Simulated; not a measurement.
The numbers below are computed, except where a source is named.
All-electron atom: Md LXII in [Kr] 4d4.

Level of theory: scalar-relativistic Kohn-Sham, exchange-only LDA, spin-polarised, spherical densities, point nucleus; open shells are filled with parallel spins first (spin-orbit coupling, left out, can overturn this in heavy ions) (a radial shooting solver on a logarithmic mesh with Libxc functionals).

Energy parts (eV):
part                   energy
total              -887303.95
kinetic            1115633.65
electron-nucleus  -2150214.65
Hartree             157905.62
exchange            -10628.57

Orbitals (lengths in bohr, moments of r in powers of bohr; <r^-3> diverges for s and p1/2; r(max) is where P^2 peaks; r(90%) holds 90 % of the orbital's charge):
orbital  occ.  eigenvalue (eV)    r(max)       <r^4>  r(90%)  <r^-3>
1s up       1        -150141.0  0.006747   1.161e-07  0.0221       -
1s down     1        -150140.7  0.006747   1.161e-07  0.0221       -
2s up       1        -31990.27   0.04145  0.00001509  0.0776       -
2s down     1        -31983.46   0.04144  0.00001508  0.0775       -
2p up       3        -26239.58   0.03660  0.00001540  0.0779   71600
2p down     3        -26233.36   0.03659  0.00001540  0.0779   71620
3s up       1        -10823.18    0.1177   0.0005080   0.186       -
3s down     1        -10818.31    0.1177   0.0005071   0.186       -
3p up       3        -9247.414    0.1228   0.0006459   0.198   18580
3p down     3        -9242.108    0.1228   0.0006442   0.198   18590
3d up       5        -8124.113    0.1006   0.0004916   0.186    1880
3d down     5        -8117.464    0.1006   0.0004905   0.186    1880
4s up       1        -5043.896    0.2509    0.007450   0.361       -
4s down     1        -5027.005    0.2508    0.007455   0.361       -
4p up       3        -4471.140    0.2683    0.009792   0.387    6400
4p down     3        -4454.478    0.2682    0.009814   0.388    6392
4d up       4        -4025.314    0.2638     0.01006   0.392   642.5
4d down     0        -4008.552    0.2637     0.01009   0.392   642.3

The highest occupied level is 4d up at -4025.3 eV. For comparison, the ionisation energy in NIST's Atomic Spectra Database is 4109 eV (theoretical). In exact Kohn-Sham theory the highest level is minus the ionisation energy, but local and semilocal functionals leave it too shallow, through self-interaction and a potential that decays too fast; potentials with the right tail come closer. The density falls to 0.001 e/bohr^3 at r = 0.75 bohr. Summed over all electrons, <r^2> = 1.332 bohr^2, which gives a Langevin (diamagnetic) susceptibility term of -1.05 x 10^-6 cm^3/mol. Spin moment in Bohr magnetons: 4.

Timing: the calculation behind this needed 0.19 s (wall time) on one thread (processor not recorded).
